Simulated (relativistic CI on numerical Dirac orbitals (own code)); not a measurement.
**Inner-shell lines of Mo6+**

Method of calculation: Dirac-Coulomb-Breit CI, orbitals from a KLI potential per configuration, a model potential for QED, valence Slater integrals scaled by 0.85 (own radial code, finite nucleus).

Configuration list (outside the closed core [Ne] 3s2 3d10 4s2 4p6): 3p⁶, 3p⁵4d, 3p⁵5s, 3p⁵5d. Levels of other configurations are missing.

The table holds the strongest lines. The upper levels have an inner-shell vacancy. Auger decay, open to those above the ionisation limit, is not computed, and radiative decays to configurations outside the model are missing too. Absolute energies can be off by a few tenths of a per cent, so close lines can change order. LS names give the leading component, which can be well under half, for lower levels too. Brackets number the levels in order of energy.

```
  λ (Å)            Upper        Lower   A (s⁻¹)  gA (s⁻¹)
30.4213   3p⁵4d ³P°1 [3]  3p⁶ ¹S0 [1]  3.17e+10  9.51e+10
30.3208   3p⁵4d ¹P°1 [8]  3p⁶ ¹S0 [1]  6.87e+11  2.06e+12
29.0816  3p⁵4d ³D°1 [12]  3p⁶ ¹S0 [1]  3.30e+11  9.91e+11
28.8436  3p⁵5s ¹P°1 [15]  3p⁶ ¹S0 [1]  9.07e+10  2.72e+11
27.7011  3p⁵5s ³P°1 [17]  3p⁶ ¹S0 [1]  4.69e+10  1.41e+11
27.4191  3p⁵5d ³P°1 [19]  3p⁶ ¹S0 [1]  8.11e+09  2.43e+10
27.3998  3p⁵5d ¹P°1 [24]  3p⁶ ¹S0 [1]  2.24e+11  6.72e+11
26.3671  3p⁵5d ³D°1 [27]  3p⁶ ¹S0 [1]  1.09e+11  3.27e+11
```

Timing: the calculation behind this took 0.22 s of wall time on one thread (processor not recorded).
